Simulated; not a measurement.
The numbers below are computed, except where a source is named.
All-electron atom: the chlorine ion Cl4+ in [Ne] 3s2 4p1 (not the ground configuration).

Level of theory: non-relativistic Kohn-Sham, TASK exchange with Perdew-Wang LDA correlation, spin-polarised, spherical densities, point nucleus; open shells are filled with parallel spins first; meta-GGA in the generalised Kohn-Sham scheme (a radial shooting solver on a logarithmic mesh with Libxc functionals).

Energy parts (hartree):
total: -453.77856
kinetic: 453.02390
electron-nucleus: -1045.71833
Hartree: 164.72366
exchange-correlation: -25.80779

Orbitals (lengths in bohr, moments of r in powers of bohr; <r^-3> diverges for s and p1/2; r(max) is where P^2 peaks):
orbital,occ.,eigenvalue (hartree),<r^4>,r(max),<r^-3>,<r>
1s up,1,-104.1719,0.0003291,0.05993,-,0.09160
1s down,1,-104.1681,0.0003290,0.05993,-,0.09160
2s up,1,-12.19305,0.09807,0.3629,-,0.4435
2s down,1,-12.18957,0.09761,0.3630,-,0.4433
2p up,3,-9.95723,0.08690,0.3013,102.5,0.4034
2p down,3,-9.95245,0.08638,0.3013,102.5,0.4032
3s up,1,-2.94269,6.016,1.191,-,1.319
3s down,1,-2.93894,6.350,1.204,-,1.343
4p up,1,-1.03487,188.8,3.146,2.793,3.262

The highest occupied level is 4p up at -28.160 eV. The density falls to 0.001 e/bohr^3 at r = 4.24 bohr. The electron density at the nucleus is 3229 e/bohr^3. The spin density at the nucleus is 0.8024 e/bohr^3 (1s -0.0607, 2s -0.0097, 3s 0.8728), a Fermi contact field of 42.1 T. Spin moment in Bohr magnetons: 1. Summed over all electrons, <r^2> = 17.53 bohr^2, which gives a Langevin (diamagnetic) susceptibility term of -13.9 x 10^-6 cm^3/mol.

Empty levels of this run are not shown, since the potential may be unsettled where no density lies.

Cost: the run behind this needed 0.19 s of wall time on one thread (processor not recorded).
